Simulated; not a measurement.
`[F][Al]([SbH2])[CH2]Cl` + H₂ → `[F][AlH][SbH2]` + `CCl`  (hydrogenolysis of the Al–C bond)

Calculated with an electronic-structure code (gas phase, PBE0-D4/def2-TZVP geometries, no zero-point term in ΔE). CBS: MP2 limit from def2 TZ/QZ plus the TZ coupled-cluster correction, frozen cores. This one scheme is used for every species. Functionals use def2-TZVPP. def2 core potentials past Kr. For Sb outer-core shells are correlated without core-valence functions, which leaves a few kJ/mol of doubt a bond. One conformer a species, not always the lowest. Close contacts that the SMILES don't draw, and that count in the energies: Cl···Al 2.49 Å in `[F][Al]([SbH2])[CH2]Cl`.

Is it downhill or uphill in electronic energy at CCSD(T)/CBS, and by how much? (An estimate is asked.)

The program gave: Downhill: ΔE = -2.8 kcal/mol.

What do these levels give: r2SCANh-D4, ωB97X-V, CAM-B3LYP, MP2/def2-TZVPP, SCS-MP2/def2-TZVPP, HF/CBS(def2)? (Best estimate.)

The program gave: r2SCANh-D4 -1.8, ωB97X-V -4.2, CAM-B3LYP -6.9, MP2/def2-TZVPP -1.8, SCS-MP2/def2-TZVPP -3.9, HF/CBS(def2) -11.9 kcal/mol.

Largest T1 diagnostic among the species: 0.014.

Leaving LDA and LC-ωPBE aside and taking each functional with its dispersion term where it has one, the values, not all of them listed here, spread over 4.6 kcal/mol, from B97M-V to revPBE-D4. LDA lies +1.8 kcal/mol from PBE without D4. From PBE to PBE0 (25 % exact exchange), in def2-TZVPP and without D4, ΔE moves by −1.2 kcal/mol.

Wall-clock times of runs on species here (2 to 9 atoms): revPBE-D4/def2-TZVPP single point (4 runs), 0.1 to 2.9 s each; LC-wPBE/def2-TZVPP single point (2 runs), 1.1 to 3 s each; B97M-V/def2-TZVPP single point (4 runs), 0.15 to 7 s each; PBE0-D4/def2-TZVP vibrational analysis (4 runs), 0.15 s to 1.7 min each. They ran on 2 to 4 threads of AMD EPYC 9R05 or Intel Xeon Platinum 8259CL (where recorded). Some hosts were shared, and the program was a development build.
